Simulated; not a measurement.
Basis-set extrapolation for C₂H₃FNSi, SMILES `C[Si](F)C#N` radical (PBE0-D4/def2-TZVP geometry, frozen core). Multiplicity 2, UHF reference.

```tsv
	def2-TZVPP	def2-QZVPP
HF	-520.453909	-520.473407
MP2 correlation	-0.847141	-0.912578
CCSD(T) correlation	-0.907395	not run
```

Energies in hartree. Use E(X) = E(∞) + A·exp(−7.88·√X) for Hartree–Fock and E(X) = E(∞) + B·X^(−2.97) for correlation, with X = 3 and 4, and add CCSD(T) minus MP2 of the smaller set to the MP2 limit.

Question: What is the CCSD(T) energy at the basis-set limit?

Answer: HF limit: -520.473407 + (-0.019498) × 0.13774 = -520.47609. MP2 limit: -0.912578 + (-0.065437) × 0.74074 = -0.96105. Higher-order term: -0.907395 − (-0.847141) = -0.06025. Total: -521.49739 hartree, 357.3 kJ/mol below CCSD(T)/def2-TZVPP.

Wall-clock times of runs on this molecule (8 atoms): PBE0-D4/def2-TZVPP single point, 2.8 s; CCSD(T)/def2-TZVPP single point, 2 min. They ran on 4 threads of Intel Xeon at 2.8 GHz. The hosts were shared, and the program was a development build.
